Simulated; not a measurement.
A set of 12 reactions (group exchange), with CCSD(T)/CBS values in kJ/mol:

```csv
reaction,ΔE
`BOCCC` + `BC(C)=C=C` → `BC(B)=C=C` + `CCCOC`,166.3
`B[CH2][AlH][GeH3]` + `[OH][SnH2][F]` → `[BH2][SnH]([OH])[F]` + `[CH3][AlH][GeH3]`,45.7
`C[Si](N)(F)P` + BH₃ → `B[Si](C)(N)F` + PH₃,46.6
`[F][SnH2][CH2]Cl` + SiH₄ → `[SiH3][SnH2][CH2]Cl` + H–F,27.3
`BB[SiH2]O` + CH₄ → `CB[SiH2]O` + BH₃,38.6
`CCBBO` + BH₃ → `BBCC` + `BO`,-26.4
`BO[SiH](O)F` + `C#COCF` → `BC(F)OC#C` + `O[SiH](O)F`,143.3
`ClC1(Cl)CC1` + SiH₄ → `[SiH3]C1(Cl)CC1` + HCl,-71.6
`CO[SiH2]CS` + BH₃ → `B[SiH2]OC` + CH₃SH,24.4
`C=C[Se]C=N` + `O[SiH3]` → `C=C[Se][SiH2]O` + `C=N`,-93.7
`[F][SnH2][CH2]Cl` + `CC(F)CCl` → `C[CH](F)[SnH2][F]` + `ClCCCl`,22.9
`N[SiH2][SiH](F)Br` + `C=C` → `C=C[SiH](F)Br` + `N[SiH3]`,-17.7
```

Computed with an electronic-structure code on PBE0-D4/def2-TZVP structures; ΔE is electronic, products minus reactants. CCSD(T)/CBS is the MP2 limit (def2-TZVPP, def2-QZVPP) plus CCSD(T) − MP2 in def2-TZVPP, frozen cores. This one scheme is used for every species. DFT in def2-TZVPP. def2 core potentials past Kr. For Br, Ge, Se, Sn outer-core shells are correlated without core-valence functions, which leaves a few kJ/mol of doubt a bond. Scalar relativity is left out up to krypton. Each species was taken in one conformer, which may not be the lowest. Close contacts that the SMILES don't draw, and that count in the energies: H···B 1.34 Å in `BB[SiH2]O`.

Q: Give the mean, mean absolute and largest difference (level minus CCSD(T)/CBS, kJ/mol) for: PBE-D4, PBE0-D4, ωB97X-V, B2PLYP, PBE, PBE0, HF/def2-TZVPP, MP2/def2-TZVPP, SCS-MP2/def2-TZVPP, CCSD(T)/def2-TZVPP, SCS-MP2/def2-QZVPP, HF/CBS(def2), MP2/CBS(def2), CCSD/CBS(def2). (Estimate.)

A: the program gave:
```tsv
level	mean	mean absolute	largest
PBE-D4	2.6	9.5	30.3
PBE0-D4	0.9	5.6	14.3
ωB97X-V	0.1	4.7	-13.6
B2PLYP	0.8	5.2	14.4
PBE	2.4	10.4	29.3
PBE0	0.8	6.1	13.6
HF/def2-TZVPP	-6.8	16.0	-94.0
MP2/def2-TZVPP	1.9	4.0	-9.1
SCS-MP2/def2-TZVPP	0.5	5.2	-17.2
CCSD(T)/def2-TZVPP	-0.1	2.0	-6.3
SCS-MP2/def2-QZVPP	0.7	4.6	-13.8
HF/CBS(def2)	-6.1	16.5	-93.3
MP2/CBS(def2)	2.1	3.9	10.5
CCSD/CBS(def2)	-1.8	2.4	-14.3
```

The largest T1 diagnostic in the set is 0.014, for `[OH][SnH2][F]` (customary mark 0.02).

CCSD(T)/CBS is a level of theory with its own doubt, and the functionals carry their triple-zeta basis error, so these figures describe this set and don't rank the functionals.

Wall-clock times of runs on species here (2 to 15 atoms): PBE-D4/def2-TZVPP single point (43 runs), 0.2 to 4.7 s each on 2 to 4 threads; wB97X-V/def2-TZVPP single point (43 runs), 0.4 to 13 s each on 2 to 4 threads; MP2/def2-QZVPP single point (30 runs), 4.3 to 36 s each on 2 to 4 threads, plus one NVIDIA H100 GPU for one of the runs; CCSD(T)/def2-TZVPP single point (43 runs), 0.25 s to 14 min each on 2 to 4 threads, plus one NVIDIA H100 GPU for 4 of the runs. They ran on various AMD EPYC, Arm Neoverse and Intel Xeon processors (where recorded). Some hosts and some GPUs were shared with other jobs. The program was a development build.
